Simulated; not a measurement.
Program: an electronic-structure code. Geometries: PBE0-D4/def2-TZVP. ΔE: electronic, gas phase. CCSD(T)/CBS is the MP2 limit (def2-TZVPP, def2-QZVPP) plus CCSD(T) − MP2 in def2-TZVPP, frozen cores. Double bonds are as drawn, so ΔE can hold a change between cis and trans. Functionals use def2-TZVPP. B3LYP here is the variant with VWN-RPA as its local correlation; programs differ in this. One conformer a species, not always the lowest.

Reaction (formal exchange of groups at the Si–Si bond): `C[SiH2][SiH2][SiH2]F` + `F/C=C/Cl` → `C[SiH2]/C(Cl)=C\F` + `F[SiH2][SiH3]`

Problem. Is it downhill or uphill in electronic energy at CCSD(T)/CBS, and by how much? (Estimate.)

Solution. The program gave: Downhill: ΔE = -4.4 kJ/mol.

Problem. What do these levels give: PBE0-D4, B3LYP-D4, ωB97X-V, ωB97M-V, B2PLYP, PBE0, B3LYP, MP2/def2-TZVPP, CCSD/def2-TZVPP, CCSD(T)/def2-TZVPP, HF/CBS(def2), CCSD/CBS(def2)? (An estimate is asked.)

Solution. The calculation gave: PBE0-D4 7.8, B3LYP-D4 -2.0, ωB97X-V -2.4, ωB97M-V -7.2, B2PLYP -5.8, PBE0 7.6, B3LYP -1.8, MP2/def2-TZVPP -10.8, CCSD/def2-TZVPP -4.3, CCSD(T)/def2-TZVPP -4.2, HF/CBS(def2) -11.5, CCSD/CBS(def2) -4.5 kJ/mol.

Largest T1 diagnostic among the species: 0.012.

Wall times of runs on species here (6 to 14 atoms): PBE0-D4/def2-TZVPP single point (4 runs), 1.7 to 2.1 s each on 2 threads, plus one NVIDIA H100 GPU for 2 of the runs; PBE0-D4/def2-TZVP vibrational analysis (2 runs), 40 to 45 s each on 2 threads. The processor was AMD EPYC 7R13 (where recorded). Some hosts and some GPUs were shared with other jobs. The program was a development build.
